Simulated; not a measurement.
Geometry optimisation of C3H9FGaN, SMILES `CC(C)[NH][GaH][F]`.

```yaml
crystal:
  periodic: [false, false, false]
  atoms:
    - {symbol: C, position_ang: [0.660710, 0.952910, -1.270040]}
    - {symbol: C, position_ang: [-0.014360, -0.320600, -0.759180]}
    - {symbol: C, position_ang: [0.958040, -1.146710, 0.071990]}
    - {symbol: N, position_ang: [-1.184340, -0.026450, 0.057270]}
    - {symbol: Ga, position_ang: [-1.223090, 0.262170, 1.868830]}
    - {symbol: F, position_ang: [-2.712690, 1.014630, 2.383620]}
    - {symbol: H, position_ang: [1.540530, 0.710290, -1.861180]}
    - {symbol: H, position_ang: [0.962740, 1.568470, -0.420010]}
    - {symbol: H, position_ang: [-0.025620, 1.528620, -1.887680]}
    - {symbol: H, position_ang: [-0.342480, -0.916380, -1.624450]}
    - {symbol: H, position_ang: [1.352160, -0.527970, 0.882180]}
    - {symbol: H, position_ang: [0.433760, -1.999380, 0.504900]}
    - {symbol: H, position_ang: [1.784670, -1.505910, -0.535380]}
    - {symbol: H, position_ang: [-1.860430, 0.538050, -0.453140]}
    - {symbol: H, position_ang: [-0.329590, -0.131720, 3.042270]}
basis:
  gaussian: {orbitals: def2-TZVP}
hamiltonian: {xc: pbe0, dispersion: d4}
relax: {f_tol: 0.005, max_steps: 150}
```

```sh
$ dft run in.yaml --threads 2 --pin off --events-out ev --progress --plain --max-ram 32768MiB --backend cuda --devices 0, --max-vram 18GiB
```

Shortened log:

```
Functional definition: PBE0
  name "PBE0"
  cite "Adamo & Barone, J. Chem. Phys. 110, 6158 (1999) doi:10.1063/1.478522"
  cite "Perdew, Burke & Ernzerhof, Phys. Rev. Lett. 77, 3865 (1996) doi:10.1103/PhysRevLett.77.3865"
  parent pbe
  parameter a = 0.25
  parameter kappa = 0.804
  parameter beta = 0.06672455060314922
  exchange = (1 - a)*pbe_x(kappa = kappa, mu = beta*pi^2/3) + a*exact_x
  correlation = pbe_c(beta = beta)
mean field -59832.18595668 eV, -2198.7922781959 hartree, gradient 1.0e-5 eV, S^2 0.000000; 0 other end points of the search recorded, 0 dependent functions left out
the calculation of the forces begins
relax step   1: F+E_penalty+E_count = -59832.47216913 eV  Δ(F+E_penalty+E_count) = +0.000e0 eV  max|allowed force component| = 6.094e-1 eV/Å  Δτ_max = 0.0000 Å  (30 SCF iters, accepted)
these checks for a lower state are left out or cut short: starts, cluster_reference, orbital_swaps, neighbouring_geometries, increment
mean field -59832.23067678 eV, -2198.7939216292 hartree, gradient 1.7e-5 eV, S^2 0.000000; 0 other end points of the search recorded, 0 dependent functions left out
the calculation of the forces begins
relax step   2: F+E_penalty+E_count = -59832.51518015 eV  Δ(F+E_penalty+E_count) = -4.301e-2 eV  max|allowed force component| = 3.108e-1 eV/Å  Δτ_max = 0.1154 Å  (31 SCF iters, accepted)
these checks for a lower state are left out or cut short: starts, cluster_reference, orbital_swaps, neighbouring_geometries, increment
mean field -59832.24272099 eV, -2198.7943642457 hartree, gradient 1.6e-5 eV, S^2 0.000000; 0 other end points of the search recorded, 0 dependent functions left out
the calculation of the forces begins
relax step   3: F+E_penalty+E_count = -59832.52669565 eV  Δ(F+E_penalty+E_count) = -1.152e-2 eV  max|allowed force component| = 3.868e-1 eV/Å  Δτ_max = 0.1393 Å  (32 SCF iters, accepted)
these checks for a lower state are left out or cut short: starts, cluster_reference, orbital_swaps, neighbouring_geometries, increment
mean field -59832.16387964 eV, -2198.7914668796 hartree, gradient 2.4e-5 eV, S^2 0.000000; 0 other end points of the search recorded, 0 dependent functions left out
the calculation of the forces begins
relax step   4: F+E_penalty+E_count = -59832.44669796 eV  Δ(F+E_penalty+E_count) = +8.000e-2 eV  max|allowed force component| = 1.005e0 eV/Å  Δτ_max = 0.1189 Å  (31 SCF iters, rejected (line search))
these checks for a lower state are left out or cut short: starts, cluster_reference, orbital_swaps, neighbouring_geometries, increment
mean field -59832.25430757 eV, -2198.7947900448 hartree, gradient 1.4e-5 eV, S^2 0.000000; 0 other end points of the search recorded, 0 dependent functions left out
the calculation of the forces begins
relax step   5: F+E_penalty+E_count = -59832.53807042 eV  Δ(F+E_penalty+E_count) = -1.137e-2 eV  max|allowed force component| = 1.280e-1 eV/Å  Δτ_max = 0.0389 Å  (32 SCF iters, accepted)
these checks for a lower state are left out or cut short: starts, cluster_reference, orbital_swaps, neighbouring_geometries, increment
mean field -59832.26140480 eV, -2198.7950508629 hartree, gradient 1.6e-5 eV, S^2 0.000000; 0 other end points of the search recorded, 0 dependent functions left out
the calculation of the forces begins
relax step   6: F+E_penalty+E_count = -59832.54506858 eV  Δ(F+E_penalty+E_count) = -6.998e-3 eV  max|allowed force component| = 1.311e-1 eV/Å  Δτ_max = 0.1000 Å  (31 SCF iters, accepted)
these checks for a lower state are left out or cut short: starts, cluster_reference, orbital_swaps, neighbouring_geometries, increment
mean field -59832.26507015 eV, -2198.7951855621 hartree, gradient 1.3e-5 eV, S^2 0.000000; 0 other end points of the search recorded, 0 dependent functions left out
the calculation of the forces begins
relax step   7: F+E_penalty+E_count = -59832.54842059 eV  Δ(F+E_penalty+E_count) = -3.352e-3 eV  max|allowed force component| = 3.284e-2 eV/Å  Δτ_max = 0.0931 Å  (31 SCF iters, accepted)
these checks for a lower state are left out or cut short: starts, cluster_reference, orbital_swaps, neighbouring_geometries, increment
mean field -59832.26792058 eV, -2198.7952903136 hartree, gradient 2.0e-5 eV, S^2 0.000000; 0 other end points of the search recorded, 0 dependent functions left out
the calculation of the forces begins
relax step   8: F+E_penalty+E_count = -59832.55060210 eV  Δ(F+E_penalty+E_count) = -2.182e-3 eV  max|allowed force component| = 1.631e-1 eV/Å  Δτ_max = 0.1952 Å  (31 SCF iters, accepted)
these checks for a lower state are left out or cut short: starts, cluster_reference, orbital_swaps, neighbouring_geometries, increment
mean field -59832.26931293 eV, -2198.7953414814 hartree, gradient 1.2e-5 eV, S^2 0.000000; 0 other end points of the search recorded, 0 dependent functions left out
the calculation of the forces begins
relax step   9: F+E_penalty+E_count = -59832.55196448 eV  Δ(F+E_penalty+E_count) = -1.362e-3 eV  max|allowed force component| = 7.914e-2 eV/Å  Δτ_max = 0.0200 Å  (33 SCF iters, accepted)
these checks for a lower state are left out or cut short: starts, cluster_reference, orbital_swaps, neighbouring_geometries, increment
mean field -59832.27010510 eV, -2198.7953705933 hartree, gradient 1.2e-5 eV, S^2 0.000000; 0 other end points of the search recorded, 0 dependent functions left out
the calculation of the forces begins
relax step  10: F+E_penalty+E_count = -59832.55261377 eV  Δ(F+E_penalty+E_count) = -6.493e-4 eV  max|allowed force component| = 3.393e-2 eV/Å  Δτ_max = 0.0353 Å  (32 SCF iters, accepted)
these checks for a lower state are left out or cut short: starts, cluster_reference, orbital_swaps, neighbouring_geometries, increment
mean field -59832.27045725 eV, -2198.7953835343 hartree, gradient 1.2e-5 eV, S^2 0.000000; 0 other end points of the search recorded, 0 dependent functions left out
the calculation of the forces begins
relax step  11: F+E_penalty+E_count = -59832.55299582 eV  Δ(F+E_penalty+E_count) = -3.821e-4 eV  max|allowed force component| = 5.753e-3 eV/Å  Δτ_max = 0.0231 Å  (32 SCF iters, accepted)
these checks for a lower state are left out or cut short: starts, cluster_reference, orbital_swaps, neighbouring_geometries, increment
mean field -59832.27062743 eV, -2198.7953897884 hartree, gradient 1.3e-5 eV, S^2 0.000000; 0 other end points of the search recorded, 0 dependent functions left out
the calculation of the forces begins
relax step  12: F+E_penalty+E_count = -59832.55307391 eV  Δ(F+E_penalty+E_count) = -7.808e-5 eV  max|allowed force component| = 2.280e-2 eV/Å  Δτ_max = 0.0406 Å  (32 SCF iters, accepted)
these checks for a lower state are left out or cut short: starts, cluster_reference, orbital_swaps, neighbouring_geometries, increment
mean field -59832.27071073 eV, -2198.7953928495 hartree, gradient 1.2e-5 eV, S^2 0.000000; 0 other end points of the search recorded, 0 dependent functions left out
the calculation of the forces begins
relax step  13: F+E_penalty+E_count = -59832.55310199 eV  Δ(F+E_penalty+E_count) = -2.808e-5 eV  max|allowed force component| = 1.281e-2 eV/Å  Δτ_max = 0.0146 Å  (32 SCF iters, accepted)
these checks for a lower state are left out or cut short: starts, cluster_reference, orbital_swaps, neighbouring_geometries, increment
mean field -59832.27071975 eV, -2198.7953931811 hartree, gradient 1.2e-5 eV, S^2 0.000000; 0 other end points of the search recorded, 0 dependent functions left out
the calculation of the forces begins
relax step  14: F+E_penalty+E_count = -59832.55313228 eV  Δ(F+E_penalty+E_count) = -3.029e-5 eV  max|allowed force component| = 4.347e-3 eV/Å  Δτ_max = 0.0083 Å  (33 SCF iters, accepted)
mean field -59832.27071975 eV, -2198.7953931811 hartree, gradient 1.3e-5 eV, S^2 0.000000; 1 other end points of the search recorded, 0 dependent functions left out
the calculation of the forces begins
Total energy: -59832.55316942 eV, -2198.8057730150 hartree
Atom 0 at     0.680892     0.899199    -1.417743 Å, force    -0.001176     0.001420     0.000153 eV/Å
Atom 1 at     0.000556    -0.246420    -0.681728 Å, force    -0.001469     0.000367     0.004347 eV/Å
Atom 2 at     1.001027    -1.037300     0.137154 Å, force     0.001361    -0.001056     0.000153 eV/Å
Atom 3 at    -1.075023     0.241522     0.157865 Å, force     0.003056    -0.001829    -0.002012 eV/Å
Atom 4 at    -1.359386     0.088591     1.931924 Å, force    -0.000648     0.001413    -0.001969 eV/Å
Atom 5 at    -2.827629     0.960583     2.372888 Å, force    -0.000516    -0.000125     0.001491 eV/Å
Atom 6 at     1.446931     0.526609    -2.102947 Å, force     0.000437    -0.000436    -0.000941 eV/Å
Atom 7 at     1.152444     1.580915    -0.704487 Å, force    -0.000555    -0.000548    -0.000111 eV/Å
Atom 8 at    -0.042793     1.471789    -2.003631 Å, force     0.001057    -0.000342    -0.000057 eV/Å
Atom 9 at    -0.418799    -0.927600    -1.438164 Å, force     0.000357    -0.000118    -0.000165 eV/Å
Atom 10 at     1.465465    -0.402701     0.899487 Å, force    -0.001080    -0.000743    -0.001051 eV/Å
Atom 11 at     0.526552    -1.884966     0.639035 Å, force     0.000121     0.001936    -0.001033 eV/Å
Atom 12 at     1.796063    -1.428311    -0.500138 Å, force    -0.000681     0.000313     0.000541 eV/Å
Atom 13 at    -1.751545     0.796581    -0.345814 Å, force     0.000135    -0.000384     0.001800 eV/Å
Atom 14 at    -0.594745    -0.638471     3.056300 Å, force    -0.000399     0.000131    -0.001147 eV/Å
Dipole moment:     0.462551    -0.224893    -0.360369 e Å
```

It took 41 s on 2 threads of an AMD EPYC 7R13 on a shared host and a share of an NVIDIA H100 80 GB, with 0.93 GiB of host memory at the peak.
